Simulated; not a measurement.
Reactions of AlH5OSi (`[OH][AlH][SiH3]`).

Gas-phase electronic energies from the program, PBE0-D4/def2-TZVP geometries. CCSD(T)/CBS is the MP2 limit (def2-TZVPP, def2-QZVPP) plus CCSD(T) − MP2 in def2-TZVPP, frozen cores. This one scheme is used for every species. DFT in def2-TZVPP. Elements past krypton have def2 core potentials. For Ge, I, Se outer-core shells are correlated without core-valence functions, which leaves a few kJ/mol of doubt a bond. Scalar relativity is left out up to krypton. One conformer a species, not always the lowest.

```
                                                                               reaction  PBE-D4 (kJ/mol)  HF/CBS(def2) (kJ/mol)  CCSD(T)/CBS(def2) (kJ/mol)
                           `[OH][AlH][SiH3]` + `O[SiH3]` → `[SiH3][O][AlH][SiH3]` + H₂O              -19                    -28                         -26
          `[OH][AlH][SiH3]` + `[BH2][GeH2][Cl]` → `[SiH3][BH][GeH2][Cl]` + `[OH][AlH2]`               16                     19                          15
            `[OH][AlH][SiH3]` + `CO[Si](C)(N)F` → `[OH][Al]([F])[SiH3]` + `CO[SiH](C)N`              -30                    -20                         -29
                                         `[OH][AlH][SiH3]` + HI → `[OH][AlH][I]` + SiH₄             -140                   -173                        -158
                                    `[OH][AlH][SiH3]` + `PS` → `[OH][AlH][SiH2]P` + H₂S              -22                     -9                         -21
                                 `[OH][AlH][SiH3]` + `C[SeH]` → `C[Se][AlH][OH]` + SiH₄             -102                   -120                        -117
`[OH][AlH][SiH3]` + `[CH3][AlH][O]C[SiH3]` → `[SiH3]C[O][AlH][SiH3]` + `[CH3][AlH][OH]`               -3                      4                          -1
                         `[OH][AlH][SiH3]` + `OB(S)Cl` → `[SiH3]OB(S)Cl` + `[OH][AlH2]`              -51                   -101                         -78
          `[OH][AlH][SiH3]` + `F[CH2][AlH][F]` → `[F][AlH][CH](F)[SiH3]` + `[OH][AlH2]`               19                     10                          10
                                      `[OH][AlH][SiH3]` + HCl → `[SiH3][AlH][Cl]` + H₂O              -30                    -32                         -31
```

Largest T1 diagnostic: 0.014, for `[OH][AlH][SiH2]P`.

Wall times of runs on species here (2 to 14 atoms): PBE-D4/def2-TZVPP single point (27 runs), 0.2 to 13 s each on 2 to 4 threads, plus one NVIDIA H100 GPU for 2 of the runs; CCSD(T)/def2-QZVPP single point (7 runs), 0.95 to 47 s each on 2 threads; PBE0-D4/def2-TZVP relaxation (27 runs), 0.6 s to 8.1 min each on 2 to 4 threads, plus one NVIDIA H100 GPU for 2 of the runs; PBE0-D4/def2-TZVP vibrational analysis (20 runs), 0.8 s to 6.1 min each on 2 to 4 threads. They ran on various AMD EPYC, Arm Neoverse and Intel Xeon processors (where recorded). Some hosts and some GPUs were shared, so the times are rough. The program was a development build.
